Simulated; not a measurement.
`[NH2][ZnH]` + CH₃NH₂ → `C[NH][ZnH]` + NH₃ at 500 K and 1 bar (ligand exchange at a Zn–N bond).

Gas-phase electronic energies from the program, PBE0-D4/def2-TZVP geometries. CBS: MP2 limit from def2 TZ/QZ plus the TZ coupled-cluster correction, frozen cores. This one scheme is used for every species. Scalar relativity is left out up to krypton.

```csv
species,CCSD(T)/CBS energy (Eh),H − E (kJ/mol),S (J/(mol·K))
`[NH2][ZnH]`,-1834.88092,106.3,294.3
CH₃NH₂,-95.75281,191.8,270.3
`C[NH][ZnH]`,-1874.12279,190.1,349.9
NH₃,-56.50880,108.2,211.8
```

H − E and S are ideal-gas, rigid-rotor, harmonic terms from PBE0-D4/def2-TZVP. 1 Eh = 2625.50 kJ/mol, R = 8.31446 J/(mol·K).

Task: By hand: ΔE, ΔH, ΔS and ΔG.

Result: ΔE = (-1874.12279) + (-56.50880) − (-1834.88092) − (-95.75281) = 0.00214 Eh = 5.6 kJ/mol. Δ(H − E) = 190.1 + 108.2 − 106.3 − 191.8 = 0.2, so ΔH = 5.8 kJ/mol. ΔS = 349.9 + 211.8 − 294.3 − 270.3 = -2.9 J/(mol·K). ΔG = 5.8 − 500 × (-2.9)/1000 = 7.2 kJ/mol.

Task: By hand: the equilibrium constant, and the temperature at which ΔG would vanish if ΔH and ΔS stayed fixed.

Result: log₁₀ K = −ΔG/(RT ln 10) = -0.8. ΔH and −TΔS have one sign here, so there is no such temperature.

The number of gas molecules stays the same, so ΔS is small and ΔH decides. A doubt of 5 kJ/mol in ΔE shifts log₁₀ K by 0.5 here. These are equilibria of isolated gas molecules and say nothing of rates. Largest T1 diagnostic: 0.016 (customary marks: 0.02 for closed shells, 0.045 for open ones).

ΔS is within the doubt of such terms, so its sign, and with it that verdict, could turn.

Wall times of runs on species here (4 to 8 atoms): PBE0-D4/def2-TZVP relaxation (4 runs), 2.4 to 19 s each; PBE0-D4/def2-TZVP vibrational analysis (4 runs), 7.5 to 59 s each. They ran on 2 threads of AMD EPYC 7R13 or Intel Xeon Platinum 8581C (where recorded). Some hosts were shared, and the program was a development build.
